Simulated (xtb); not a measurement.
F4V (SMILES [F][V+]([F])([F])[F]), charge +1, singlet, geometry from GFN2-xTB (such geometries of metal compounds can be far from the true shape) (the multiplicity is a formal guess), atoms displaced at random by about 0.06 Å a coordinate; GFN2-xTB run with xtb 6.7.1.

A correct input:

Input for xtb:
```
$ xtb mol.xyz --gfn 2 --chrg 1 --uhf 0 --ohess --json

# file mol.xyz
5

V      0.02466524    -0.02117613     0.10603251
F      0.99855842     0.73812177    -0.98095891
F      0.66963603    -0.98108553     1.01513284
F     -0.90752672    -0.89835312    -0.92401305
F     -0.85628679     1.04875564     0.81535621
```

It converges to -20.48623 Eh.

Edit:
```diff
-$ xtb mol.xyz --gfn 2 --chrg 1 --uhf 0 --ohess --json
+$ xtb mol.xyz --gfn 3 --chrg 1 --uhf 0 --ohess --json
```

### Question
What does the program do after this edit?

### Answer
--gfn 3 names no method. The program accepts it and gives the same energy as the correct input, -20.48623 Eh, so here the slip does no harm.

Edit:
```diff
-$ xtb mol.xyz --gfn 2 --chrg 1 --uhf 0 --ohess --json
+$ xtb mol.xyz --gfn 2 --chrg 1 --uhf 0 --hess --json
```

### Question
Predict the outcome of the edited job.

### Answer
--hess was run on a geometry that wasn't optimised. The run ends without an error, but with the wrong result: -20.47313 Eh against -20.48623 Eh for the correct input (8.22 kcal/mol). Signs: gap 3.75 eV in place of 4.21 eV; gradient norm 0.145 Eh/bohr in place of 0.001 Eh/bohr.

Edit:
```diff
-$ xtb mol.xyz --gfn 2 --chrg 1 --uhf 0 --ohess --json
+$ xtb mol.xyz --gfn 2 --chrg 1 --uhf 0 --ohess --gnf2 --json
```

### Question
What happens when this is run?

### Answer
An option is misspelt. The program ignores the option; the run is otherwise unchanged.
